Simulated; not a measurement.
Two members of one family (Series NbX4), computed with an electronic-structure code in the gas phase; def2 core potentials for Nb, no spin–orbit coupling. The two geometries come from different levels. HOMO and LUMO are taken over both spins. Binding counts from free atoms in the multiplicity of their measured ground term, without zero-point energy. The spins of the ions were chosen, not always searched. A dash marks a value that wasn't run or was left out as unsound. The structures are stationary points that may keep the symmetry of their start.

First: NbH4 (doublet, charge 0, r2SCAN-D4/def2-TZVP geometry; oxidised ion singlet).

```
atom   x (Å)   y (Å)   z (Å)
 Nb1   0.000   0.000   0.000
  H2   0.563  -1.283   1.067
  H3   1.144   1.326   0.184
  H4  -1.634   0.506   0.421
  H5  -0.073  -0.550  -1.672
```

```tsv
level	HOMO (eV)	LUMO (eV)	gap (eV)	vertical IE (eV)	binding per atom (eV)
PBE-D4/def2-SVP	-4.71	-4.50	0.21	–	2.30
PBE-D4/def2-TZVP	-4.74	-4.52	0.22	8.23	2.30
r2SCAN-D4/def2-TZVP	-5.19	-4.38	0.81	8.32	2.25
PBE0-D4/def2-SVP	-6.26	-3.34	2.93	–	2.22
PBE0-D4/def2-TZVP	-6.28	-3.35	2.94	8.39	2.21
```

Metal–donor distances: 4 × H 1.76 Å.

Second: Nb(vinyl)4 (doublet, charge 0, PBE0-D4/def2-SVP geometry; oxidised ion singlet).

Cartesian coordinates in Å:
```
Nb -0.016 -0.048 0.014
C -1.950 0.640 -0.445
C -2.301 1.006 -1.693
H -2.717 0.707 0.345
H -1.599 0.967 -2.536
H -3.312 1.353 -1.947
C 0.852 -0.933 -1.681
C 0.207 -1.395 -2.771
H 1.948 -1.067 -1.644
H -0.880 -1.304 -2.888
H 0.731 -1.880 -3.605
C -0.107 -1.453 1.576
C 0.021 -1.105 2.873
H -0.284 -2.516 1.345
H 0.200 -0.068 3.186
H -0.036 -1.836 3.691
C 1.168 1.589 0.584
C 2.080 1.604 1.578
H 1.045 2.514 -0.007
H 2.269 0.728 2.210
H 2.680 2.494 1.814
```

**Question.** Estimate how these quantities change from the first to the second (second minus first).

**Answer.** 
```tsv
level	Δ HOMO (eV)	Δ LUMO (eV)	Δ gap (eV)	Δ vertical IE (eV)	Δ binding per atom (eV)
PBE-D4/def2-SVP	0.89	1.17	0.28	–	2.18
PBE-D4/def2-TZVP	0.83	1.11	0.28	-2.03	2.14
r2SCAN-D4/def2-TZVP	1.07	1.12	0.05	-2.09	2.07
PBE0-D4/def2-SVP	1.41	0.99	-0.42	–	2.16
PBE0-D4/def2-TZVP	1.37	0.96	-0.42	-2.06	2.12
```

Metal–donor distances: 4 × C 2.10 Å.

Wall-clock times: r2SCAN-D4/def2-TZVP relaxation (5 atoms), 3.2 s; PBE-D4/def2-SVP single point (2 runs, 5 to 21 atoms), 0.45 to 6 s each; PBE-D4/def2-TZVP single point (5 runs, 5 to 21 atoms), 0.25 to 15 s each; PBE0-D4/def2-SVP single point (2 runs, 5 to 21 atoms), 0.75 to 16 s each; PBE0-D4/def2-TZVP single point (5 runs, 5 to 21 atoms), 0.3 to 43 s each; r2SCAN-D4/def2-TZVP single point (5 runs, 5 to 21 atoms), 0.45 to 28 s each; PBE0-D4/def2-SVP relaxation (21 atoms), 56 s. They ran on 4 threads of Arm Neoverse V2 or Intel Xeon Platinum 8488C. This isn't a like-for-like benchmark. The hosts were shared, and the program was a development build.
